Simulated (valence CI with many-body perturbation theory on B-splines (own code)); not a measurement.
# Which ion has this spectrum?

A relativistic CI+MBPT calculation for an atom or ion with 7 electrons gives these levels (Ry):

| J | Parity | E | g |
| --- | --- | --- | --- |
| 3/2 | odd | 0.00 | 1.28 |
| 3/2 | odd | 274.56 | 1.42 |
| 5/2 | odd | 276.12 | 1.14 |
| 1/2 | odd | 281.74 | 0.58 |
| 5/2 | even | 310.58 | 1.41 |
| 1/2 | even | 321.16 | 1.94 |
| 3/2 | even | 321.25 | 1.15 |
| 3/2 | odd | 557.31 | 1.27 |
| 3/2 | even | 588.19 | 1.58 |
| 5/2 | even | 591.39 | 1.26 |
| 1/2 | even | 598.59 | 1.31 |
| 3/2 | even | 598.88 | 0.97 |
| 3/2 | odd | 638.61 | 1.28 |
| 1/2 | even | 875.55 | 1.89 |

The energies are calculated, and their last digits are not significant.

**Question.** Which is it?
A. U85+
B. Th83+
C. Pa84+
D. Ra81+

**Answer.** C. Pa84+, ground level (2s^2 2p1/2^2 2p3/2) J=3/2.

The run behind this took 2.3 min of wall time on one thread of Arm Neoverse V1. The host was shared with other jobs.
